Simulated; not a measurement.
Values are calculated unless marked as measured or tabulated.
All-electron atom: Fm0.75+ in [Rn] 5f12 7s(up 1, down 0.25) (fractional occupations, a model configuration). Level of theory: scalar-relativistic Kohn-Sham, LDA (Slater exchange, Perdew-Wang correlation), spin-polarised, spherical densities, point nucleus; open shells are filled with parallel spins first (spin-orbit coupling, left out, can overturn this in heavy ions) (a radial shooting solver on a logarithmic mesh with Libxc functionals).

Normalised radial functions P(r) = r R(r), r in bohr:

r         6p down    7s up
0.001309   0.0046   0.0323
0.001789   0.0075   0.0374
0.002463   0.0122   0.0422
0.003392   0.0198   0.0456
0.004671   0.0317   0.0459
0.006433   0.0497   0.0409
0.008859   0.0755   0.0282
0.0121     0.1081   0.0067
0.01667    0.1448  -0.0234
0.02295    0.1715  -0.0538
0.03161    0.1622  -0.0677
0.04353    0.0863  -0.0446
0.05994   -0.0615   0.0202
0.08189   -0.2076   0.0850
0.1128    -0.2093   0.0756
0.1553     0.0301  -0.0387
0.2139     0.3057  -0.1298
0.2945     0.2068  -0.0292
0.4056    -0.2672   0.1602
0.5586    -0.4659   0.1165
0.7631     0.0086  -0.1575
1.051      0.6927  -0.2839
1.447      0.9238  -0.0400
1.993      0.6732   0.3622
2.745      0.3083   0.6027
3.78       0.0864   0.5509
5.164      0.0139   0.3196
7.111      0.0010   0.1068
9.793      0.0000   0.0182

6p down: eigenvalue -29.794 eV, 4 radial nodes at r = 0.0532, 0.151, 0.343, 0.760 bohr, <r> = 1.61 bohr, 90 % of the charge inside 2.35 bohr. 7s up: eigenvalue -8.666 eV, 6 radial nodes at r = 0.0131, 0.0550, 0.142, 0.309, 0.644, 1.50 bohr, <r> = 3.50 bohr, 90 % of the charge inside 5.10 bohr.

Run time: the run behind this took 0.43 s (wall time) on one thread (processor not recorded).
